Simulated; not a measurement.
Species: Bh. Configuration: [Rn] 5f14 6d4 7s2 7d1 (not the ground configuration). All-electron calculation, non-relativistic Kohn-Sham, AM05, spin-unpolarised, spherical densities, point nucleus; relativity is left out, which matters for an element this heavy. Program: a radial shooting solver on a logarithmic mesh with Libxc functionals.

Unscreened Slater integrals over Kohn-Sham orbitals (cm^-1).

| integral | value |
|---|---|
| F0(7d,7d) | 20343 |
| F2(7d,7d) | 10601 |
| F4(7d,7d) | 6914.3 |
| F0(7d,7s) | 26133 |
| G2(7d,7s) | 2368.1 |
| F0(7d,6d) | 26728 |
| F2(7d,6d) | 2980.9 |
| F4(7d,6d) | 988.40 |
| G0(7d,6d) | 498.88 |
| G2(7d,6d) | 620.24 |
| G4(7d,6d) | 500.09 |
| F0(7d,6p) | 26957 |
| F2(7d,6p) | 2054.5 |
| G1(7d,6p) | 901.55 |
| G3(7d,6p) | 619.59 |
| F0(7s,7s) | 59193 |
| F0(7s,6d) | 70169 |
| G2(7s,6d) | 14312 |
| F0(7s,6p) | 73251 |
| G1(7s,6p) | 4764.2 |
| F0(6d,6d) | 102830 |
| F2(6d,6d) | 54561 |
| F4(6d,6d) | 36414 |
| F0(6d,6p) | 116470 |
| F2(6d,6p) | 58980 |
| G1(6d,6p) | 70300 |
| G3(6d,6p) | 43993 |
| F0(6p,6p) | 138780 |
| F2(6p,6p) | 76279 |

Derived for the open shells (J is the average intra-shell exchange parameter used in DFT+U). 6d: Racah B = F2/49 - 5 F4/441 = 700.6 cm^-1, C = 35 F4/441 = 2890 cm^-1, C/B = 4.12, F4/F2 = 0.667, J = (F2 + F4)/14 = 6498 cm^-1. 7d: Racah B = F2/49 - 5 F4/441 = 137.9 cm^-1, C = 35 F4/441 = 548.8 cm^-1, C/B = 3.98, F4/F2 = 0.652, J = (F2 + F4)/14 = 1251 cm^-1.

Timing: the calculation behind this took 0.18 s of wall time on one thread (processor not recorded).
